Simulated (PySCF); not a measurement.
**Bond length, frequency and bond energy of AtF by level of theory**

State: ¹Σ⁺ (singlet), closed shell. Set-up: PySCF, scalar-relativistic core potentials, basis sets At def2-SVP with ECP60, F def2-SVP. De refers to At + F in their high-spin ground configurations, without counterpoise correction. A positive dipole means At(−)F(+).

```tsv
Level	Re (Å)	ωe (cm⁻¹)	De (eV)	μ (D)
RHF	2.010	638	0.428	-3.44
RHF-MP2	2.046	583	2.37	n/a
RHF-SCS-MP2	2.050	574	2.26	n/a
RHF-CCSD	2.049	575	2.06	n/a
RHF-CCSD(T)	2.058	557	2.18	n/a
PBE	2.065	554	3.07	-2.58
r²SCAN	2.048	574	2.65	-2.68
r²SCANh	2.040	585	2.47	-2.75
PBE0	2.037	590	2.53	-2.80
BHandHLYP	2.024	610	2.02	-3.04
M06-2X	2.028	610	2.14	-3.08
CAM-B3LYP	2.034	598	2.59	-2.87
```

(1) Which functional lies closest to RHF-CCSD(T) in De, which farthest, and by how much do they differ from it?

(2) What does a quarter of exact exchange do here, going from PBE to PBE0?

(3) What does second-order correlation do here, going from RHF to RHF-MP2?

Correlated steps freeze 5 core orbitals. Correlated levels converge slowly with the basis: in double zeta they bind strong bonds too weakly, by up to about 1 eV, and carry superposition errors of some tenths. These are scalar-relativistic numbers at best; spin–orbit coupling would shift them, the dissociation energy most. Where the molecule has an RHF reference, its open-shell atoms are computed with UHF.

Results:

(1) Closest is M06-2X (-3.0 pm in Re, +9.5 % in ωe, -0.04 eV in De against RHF-CCSD(T) in the same basis), farthest PBE (+0.7 pm in Re, -0.5 % in ωe, +0.89 eV in De). CCSD(T) converges more slowly with the basis than the functionals do and binds too weakly in this one, so the order can change at the basis-set limit.

(2) PBE0 less PBE: -2.8 pm in Re, +6.5 % in ωe, -0.54 eV in De. Exact exchange removes part of the self-interaction that spreads semilocal densities, and in most molecules shortens and stiffens the bond and lowers De.

(3) RHF-MP2 less RHF: +3.6 pm in Re, -8.6 % in ωe, +1.94 eV in De. Correlation nearly always deepens the well. The bond lengthens, as in strong covalent bonds, where excitations into antibonding orbitals dominate.
